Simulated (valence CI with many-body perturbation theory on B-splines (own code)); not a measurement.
# From CI to CI+MBPT in Lv75+

Computed by relativistic CI+MBPT: five valence electrons over a frozen Dirac-Fock core [Kr], a basis of 7 s, 7 p, 8 d, 6 f, 4 g, 1 h functions for each j, with the one-electron correlation potential Σ1 (screened to all orders), the two-electron term Σ2, the three-electron term Σ3, Breit, model QED; selected single and double excitations, second order for the rest (own B-spline code, finite nucleus).

The last digits are not significant, and no measured levels were compared; by estimate large intervals hold to a few tenths of a per cent, small ones and those within an open d or f shell to about a per cent. The list stops below the first excitations out of the core. Only levels of the ground parity were solved; by the run's estimate the other parity begins above the list, which can be wrong where configurations are misplaced. The start configuration was taken from a lighter ion of the sequence.

Each rung adds one term. CI alone is the Dirac-Coulomb CI over the frozen core; QED comes last and gives the full result, which names the levels. Energies are above (4d3/2^4 4d5/2) J=5/2 on the same rung, in cm⁻¹.

Levels are named by their leading jj configuration (3d3/2^4 stands for four electrons in 3d with j = 3/2), which in mixed levels can hold well under half, so a name can repeat and another be missing. Letters in brackets count levels of one name in rising energy.

```tsv
Level	CI alone
(4d3/2^3 4d5/2^2) J=5/2 [a]	1436140
(4d3/2^3 4d5/2^2) J=7/2 [a]	1506170
(4d3/2^3 4d5/2^2) J=11/2	1525650
(4d3/2^3 4d5/2^2) J=3/2 [a]	1513870
(4d3/2^3 4d5/2^2) J=9/2	1555470
(4d3/2^3 4d5/2^2) J=5/2 [b]	1576840
(4d3/2^3 4d5/2^2) J=7/2 [b]	1601280
(4d3/2^3 4d5/2^2) J=1/2	1608070
(4d3/2^3 4d5/2^2) J=3/2 [b]	1713110
```

What do these energies become with core correlation, Breit and QED?

(4d3/2^3 4d5/2^2) J=5/2 [a] 1427550 (-8591); (4d3/2^3 4d5/2^2) J=7/2 [a] 1491590 (-14580); (4d3/2^3 4d5/2^2) J=11/2 1502730 (-22919); (4d3/2^3 4d5/2^2) J=3/2 [a] 1504290 (-9589); (4d3/2^3 4d5/2^2) J=9/2 1536020 (-19444); (4d3/2^3 4d5/2^2) J=5/2 [b] 1561160 (-15679); (4d3/2^3 4d5/2^2) J=7/2 [b] 1583090 (-18198); (4d3/2^3 4d5/2^2) J=1/2 1594790 (-13274); (4d3/2^3 4d5/2^2) J=3/2 [b] 1701470 (-11637).

How does the ionisation energy move along the ladder, and which term matters most?

CI alone 5887.6, + Σ1 5890.6, + Σ2 5895.0, + Σ3 5894.8, + Breit 5890.4, + QED 5890.4 eV. The largest step is Σ2, 4.4 eV, with Breit about as large (-4.4).

Cost: the run behind this took 1.8 min of wall time on one thread of Arm Neoverse V2. The host was shared, so the time is rough.
